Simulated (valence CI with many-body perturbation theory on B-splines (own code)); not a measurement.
The numbers below are computed, except where a source is named.
**Energy levels of Rf LIV**

Method: valence CI with perturbative core correlation (CI+MBPT): five valence electrons over a frozen Dirac-Fock core [Kr] 4d10, a basis of 7 s, 7 p, 7 d, 7 f, 4 g, 2 h functions for each j, with the one-electron correlation potential Σ1 (screened to all orders), the two-electron term Σ2, the three-electron term Σ3, Breit, model QED; selected single and double excitations, second order for the rest, scaled by the run's own slope (own B-spline code, finite nucleus).

No measured spectrum was set against this ion. As an estimate, large intervals hold to a few tenths of a per cent, small ones and those within an open d or f shell to about a per cent. Among the levels kept, up to 910 cm⁻¹ of a level comes from second order outside the variational space, and about a tenth of that is noise between levels of different J, which matters for small intervals. Only levels of the ground parity were solved; by the run's estimate the other parity begins above the list, which can be wrong where configurations are misplaced. The start configuration was taken from a lighter ion of the sequence.

Levels 181 to 193 of 193, with energies above the lowest level, (4f5/2^5) J=5/2. "Leading %" is the weight of the configuration and term that name the level; weights of strongly mixed levels are sums over their largest components and can fall short. In the jj column 3d3/2^4 stands for four electrons in 3d with j = 3/2.

```tsv
No.	Configuration	Term	J	E (cm⁻¹)	Leading %	Leading jj	g	Second component
181	4f⁵	⁴F°	3/2	1106400	28	4f5/2 4f7/2^4 (94 %)	0.989	25 % 4f⁵ ²D°
182	4f⁵	²F°	5/2	1114600	26	4f5/2 4f7/2^4 (93 %)	1.010	24 % 4f⁵ ⁴F°
183	4f⁵	²G°	9/2	1120900	47	4f5/2 4f7/2^4 (88 %)	1.061	25 % 4f⁵ ²H°
184	4f⁵	²F°	7/2	1129900	38	4f5/2 4f7/2^4 (84 %)	1.072	35 % 4f⁵ ²G°
185	4f⁵	²D°	5/2	1137000	63	4f5/2^2 4f7/2^3 (45 %)	1.106	23 % 4f⁵ ²F°
186	4f⁵	²K°	13/2	1137900	46	4f5/2 4f7/2^4 (95 %)	1.009	36 % 4f⁵ ²I°
187	4f⁵	²H°	11/2	1147300	59	4f5/2 4f7/2^4 (76 %)	1.081	17 % 4f⁵ ²I°
188	4f⁵	⁴I°	15/2	1162200	38	4f7/2^5 (92 %)	1.111	31 % 4f⁵ ²K°
189	4f⁵	²G°	9/2	1178600	37	4f5/2 4f7/2^4 (63 %)	1.045	35 % 4f⁵ ²H°
190	4f⁵	²D°	3/2	1183200	44	4f5/2 4f7/2^4 (43 %)	1.063	34 % 4f⁵ ²P°
191	4f⁵	²P°	1/2	1185400	85	4f5/2 4f7/2^4 (91 %)	0.565	15 % 4f⁵ ⁴D°
192	4f⁵	²F°	7/2	1200100	59	4f5/2 4f7/2^4 (73 %)	1.053	28 % 4f⁵ ²G°
193	4f⁵	²G°	9/2	1212000	36	4f7/2^5 (63 %)	1.045	33 % 4f⁵ ²H°
```

Run time: the run behind this took 5.7 min (wall time) on one thread of Intel Xeon at 2.3 GHz. The host was shared, so the time is rough.
